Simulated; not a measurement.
Polarisabilities and homonuclear dispersion coefficients (atomic units). Level of theory: non-relativistic Kohn-Sham, LB94 model potential, spin-unpolarised, spherical densities, point nucleus (a radial shooting solver on a logarithmic mesh with Libxc functionals). Response by self-consistent Sternheimer equations with the Hartree and adiabatic LDA kernel. For heavy and open-shell atoms this level of theory can miss by tens of per cent. "Uncoupled" leaves out the induced potential. Quadrupole and octupole values are given only where no p, d or f shell is open. The Sternheimer factor gamma scales a distant field gradient at the nucleus by 1 - gamma.

[
 {"species": "Po+", "configuration": "[Hg] 6p3", "alpha1 (bohr^3)": "26.56", "alpha1, uncoupled": "45.62", "alpha2 (bohr^5)": "-", "alpha3 (bohr^7)": "-", "C6": "-", "C8": "-", "Sternheimer gamma": "-", "recommended alpha1": "-"},
 {"species": "Ga3+", "configuration": "[Ar] 3d10", "alpha1 (bohr^3)": "1.336", "alpha1, uncoupled": "1.643", "alpha2 (bohr^5)": "2.592", "alpha3 (bohr^7)": "6.684", "C6": "2.977", "C8": "24.00", "Sternheimer gamma": "-8.77", "recommended alpha1": "-"},
 {"species": "Os+", "configuration": "[Xe] 4f14 5d6 6s1", "alpha1 (bohr^3)": "29.51", "alpha1, uncoupled": "51.01", "alpha2 (bohr^5)": "-", "alpha3 (bohr^7)": "-", "C6": "222.1", "C8": "-", "Sternheimer gamma": "-", "recommended alpha1": "-"},
 {"species": "Cr", "configuration": "[Ar] 3d5 4s1", "alpha1 (bohr^3)": "53.11", "alpha1, uncoupled": "82.29", "alpha2 (bohr^5)": "-", "alpha3 (bohr^7)": "-", "C6": "386.6", "C8": "-", "Sternheimer gamma": "-", "recommended alpha1": "83 +/- 12"},
 {"species": "Cm3+", "configuration": "[Rn] 5f7", "alpha1 (bohr^3)": "7.987", "alpha1, uncoupled": "15.79", "alpha2 (bohr^5)": "-", "alpha3 (bohr^7)": "-", "C6": "59.89", "C8": "-", "Sternheimer gamma": "-", "recommended alpha1": "-"},
 {"species": "Bh+", "configuration": "[Rn] 5f14 6d4 7s2", "alpha1 (bohr^3)": "52.16", "alpha1, uncoupled": "108.0", "alpha2 (bohr^5)": "-", "alpha3 (bohr^7)": "-", "C6": "553.5", "C8": "-", "Sternheimer gamma": "-", "recommended alpha1": "-"}
]

Recommended values: Schwerdtfeger and Nagle, table of static dipole polarisabilities (2023 update), measured or computed.

Beside tabulated values, note that relativity, absent from the non-relativistic runs, is large for the heavy elements, and spin-unpolarised runs miss the spin-polarisation part of the exchange energy of open shells.

Time and hardware: 6 timed runs behind this needed 0.25 to 0.96 s of wall time each (median 0.71 s), on one thread (processor not recorded).
